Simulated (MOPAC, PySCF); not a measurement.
Isomers of C2H6BN. All species are isolated molecules in the gas phase. One relaxed conformer stands for each flexible species; it need not be the lowest. Strings in code marks are SMILES.

Quantity: electronic energy of isomers of C2H6BN relative to `C=CBN` (C–C–B–N torsion 180°), in eV. Semi-empirical values (MOPAC) are differences of heats of formation.

Level 1: B3LYP/6-311+G** // B3LYP-D3(BJ)/def2-TZVP (PySCF)
Level 2: PBE/6-31G* // B3LYP-D3(BJ)/def2-TZVP (PySCF)
Level 3: HF/3-21G // B3LYP-D3(BJ)/def2-TZVP (PySCF)
Level 4: AM1 // B3LYP-D3(BJ)/def2-TZVP (MOPAC)

```json
[
 {"species": "`B/C=C\\N`", "level 1": "1.44", "level 2": "1.26", "level 3": "1.71", "level 4": "1.69"},
 {"species": "`N[C@@H]1BC1`", "level 1": "2.80", "level 2": "2.59", "level 3": "3.22", "level 4": "2.79"},
 {"species": "`B/C=N/C`", "level 1": "2.44", "level 2": "2.14", "level 3": "2.81", "level 4": "2.11"},
 {"species": "`C=BCN`", "level 1": "2.42", "level 2": "2.49", "level 3": "2.76", "level 4": "2.94"},
 {"species": "`[H]/B=C/NC`", "level 1": "3.29", "level 2": "3.10", "level 3": "3.61", "level 4": "3.78"},
 {"species": "`B1CCN1`", "level 1": "0.73", "level 2": "0.300", "level 3": "0.80", "level 4": "0.91"},
 {"species": "`B/C=C/N`", "level 1": "1.36", "level 2": "1.19", "level 3": "1.62", "level 4": "1.68"},
 {"species": "`C=BNC`", "level 1": "1.13", "level 2": "1.08", "level 3": "1.08", "level 4": "1.77"},
 {"species": "`B/C=N\\C`", "level 1": "2.49", "level 2": "2.13", "level 3": "2.85", "level 4": "2.18"},
 {"species": "`[H]/N=C\\CB`", "level 1": "2.01", "level 2": "1.79", "level 3": "2.51", "level 4": "1.72"},
 {"species": "`[H]/N=C(\\B)C`", "level 1": "2.05", "level 2": "1.75", "level 3": "2.67", "level 4": "2.04"},
 {"species": "`B=NCC`", "level 1": "0.66", "level 2": "0.326", "level 3": "0.75", "level 4": "0.60"}
]
```
